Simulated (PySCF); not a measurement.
Species: C4H8FO2 (doublet state).
Cartesian coordinates in Å at the GFN2-xTB level; atoms count from 1:
```xyz
15
C4H8FO2 angstrom
C      2.6492    0.5232    0.2670
O      2.1185   -0.1870   -0.7692
C      0.9175   -0.8580   -0.5046
C     -0.2559    0.1207   -0.3786
O     -1.4413   -0.6324   -0.1634
C     -2.5767    0.1208   -0.0970
F     -2.5949    0.9079    1.0344
H      2.3924    0.2500    1.2756
H      3.5972    0.9661    0.0365
H      0.7427   -1.5312   -1.3469
H      0.9869   -1.4485    0.4184
H     -0.3468    0.7146   -1.2991
H     -0.0777    0.8028    0.4626
H     -3.4303   -0.5611   -0.0248
H     -2.6849    0.8201   -0.9442
```

The hyperfine couplings belong to this conformer and change with its torsions.

As a line formula: `[CH2]OCCOCF` [radical].

Method: UKS B3LYP, pcH-1 on C F H O, non-relativistic, mean-field spin-orbit, GIAO in PySCF. Geometry: GFN2-xTB, one conformer, isolated molecule. Couplings are sensitive to structure, and on GFN2-xTB geometries they can be far from those on DFT ones. The SCF solution wasn't tested for stability.

Principal values of hyperfine tensors in MHz (contact and dipolar terms together), for some of the nuclei:

```
atom  isotope      A1      A2      A3
  C1      13C   66.93   68.24  290.33
  H9       1H  -79.24  -45.89   -8.05
  H8       1H  -72.54  -38.35   -1.57
 H11       1H    3.97    4.18   14.93
  C3      13C   -6.95   -6.11   -2.50
 H13       1H   -3.03   -0.52    9.46
  C6      13C    0.83    0.87    1.40
 H10       1H   -2.52   -1.85    7.12
```

(1) Give the isotropic coupling of each nucleus in MHz and in mT (g = 2.0034), and the anisotropic part.

(2) What spin density at the nucleus of C3 lies behind its contact coupling (g_N = 1.40482)?

(3) O2 (17O, g_N = -0.75752) isn't in the table. Its spin density at the nucleus is 0.03789 bohr⁻³. What is its contact coupling?

(4) Which nucleus of the table has the largest anisotropic coupling, and what is its form?

(5) In a single crystal, with the field along each principal axis of the tensor of H9 in turn, what first-order splitting does this nucleus give (isotropic g, quadrupole terms neglected)?

Answers

(1) a_iso is a third of the trace, T = A − a_iso, and a(mT) = a(MHz)/(g × 13.996).

| atom | a_iso (MHz) | a_iso (mT) | T1 | T2 | T3 |
| --- | --- | --- | --- | --- | --- |
| C1 | 141.83 | 5.058 | -74.91 | -73.59 | 148.49 |
| H9 | -44.39 | -1.583 | -34.85 | -1.50 | 36.35 |
| H8 | -37.49 | -1.337 | -35.05 | -0.86 | 35.92 |
| H11 | 7.69 | 0.274 | -3.72 | -3.51 | 7.23 |
| C3 | -5.19 | -0.185 | -1.77 | -0.92 | 2.69 |
| H13 | 1.97 | 0.070 | -5.00 | -2.49 | 7.49 |
| C6 | 1.03 | 0.037 | -0.20 | -0.17 | 0.37 |
| H10 | 0.92 | 0.033 | -3.44 | -2.77 | 6.20 |

(2) a_FC = (2μ0/3) gₑ μB g_N μN ρ(0)/(2S·h) = 800.24 MHz × g_N × ρ(0)/(2S), with ρ in bohr⁻³. With a_FC = -5.19 MHz and 2S = 1, ρ(0) = -0.004616 bohr⁻³.

(3) By the same relation, a_FC = -23.0 MHz. Its full tensor has the principal values -95.10, 11.65, 14.53 MHz.

(4) C1: -74.9, -73.6, 148.5 MHz, axial, in the ratio −1:−1:+2, the form that spin in one p orbital centred on that nucleus gives.

(5) 2 lines (I = 1/2), spaced by |A_i|/(g × 13.996): 2.83, 1.64, 0.29 mT along the axes of A1, A2 and A3.

Timing: the PySCF run behind this (15 atoms in its input) took 48 s of wall time on one thread of Arm Neoverse V1, with a peak memory of 0.9 GiB. The host was shared with other jobs.
